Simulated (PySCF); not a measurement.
Compound: C₃H₇BF₂O₂S.
Geometry (GFN2-xTB, Å), atoms numbered from 1 in this order:
```
atom  x, y, z in Å
C1    -2.5732    0.5948    0.0131
S2    -1.1792   -0.5578   -0.1545
O3    -0.9567   -0.8121   -1.5508
O4    -1.4091   -1.6885    0.7011
C5     0.2534    0.3684    0.4931
C6     1.4542   -0.5527    0.3525
B7     2.8319    0.0508    0.8278
F8     3.9577   -0.6260    0.7917
F9     2.9569    1.2759    1.2963
H10   -3.4667    0.0897   -0.3318
H11   -2.6682    0.8578    1.0582
H12   -2.3681    1.4600   -0.6029
H13    0.3551    1.2700   -0.1030
H14    0.0425    0.6134    1.5294
H15    1.2407   -1.4761    0.8996
H16    1.5213   -0.8587   -0.6963
```

Vertical excitations from PySCF (density fitting, frozen core in the response, grid level 2 and gas phase unless stated; continuum runs use non-equilibrium linear response for the excitations) on a GFN2-xTB geometry. Reference run:

```
                              settings    S1, eV (f)    S2, eV (f)    S3, eV (f)    S4, eV (f)    S5, eV (f)    S6, eV (f)  T1, eV (Tamm–Dancoff)  mean α (au)
PBE0/def2-SVPD, full TDDFT, 6 singlets  7.42 (0.013)  7.44 (0.001)  7.76 (0.008)  7.87 (0.001)  8.07 (0.019)  8.34 (0.000)                   7.19         76.2
```

**Question.** What do these settings give: PBE0/def2-SVPD, grid level 4, TDA, 6 singlets?

**Answer.** 
```csv
settings,"S1, eV (f)","S2, eV (f)","S3, eV (f)","S4, eV (f)","S5, eV (f)","S6, eV (f)","T1, eV (Tamm–Dancoff)",mean α (au)
"PBE0/def2-SVPD, grid level 4, TDA, 6 singlets",7.42 (0.013),7.45 (0.001),7.76 (0.009),7.87 (0.001),8.08 (0.018),8.34 (0.000),7.19,76.2
```

S1 stays within 0.01 eV. States are counted by energy in each run and needn't keep their character from row to row.

**Question.** Give the leading configurations of S1 (H = HOMO, L = LUMO) and the HOMO–LUMO gap of each run.

**Answer.** 
| settings | S1 configurations (weight) | S1 (eV) | orbital gap (eV) | S1 − gap (eV) |
| --- | --- | --- | --- | --- |
| PBE0/def2-SVPD, full TDDFT, 6 singlets | H→L+1 0.93 | 7.42 | 8.44 | -1.02 |
| PBE0/def2-SVPD, grid level 4, TDA, 6 singlets | H→L+1 0.93 | 7.42 | 8.44 | -1.02 |

One conformer stands for the species.

Run times: of two timed runs behind this (inputs of 16 atoms), the shorter needed 53 s of wall time and the longer 88 s, on one thread of Intel Xeon 6975P-C. For example: TDDFT PBE0/def2-SVPD, 53 s. The hosts were shared, so the times are rough.
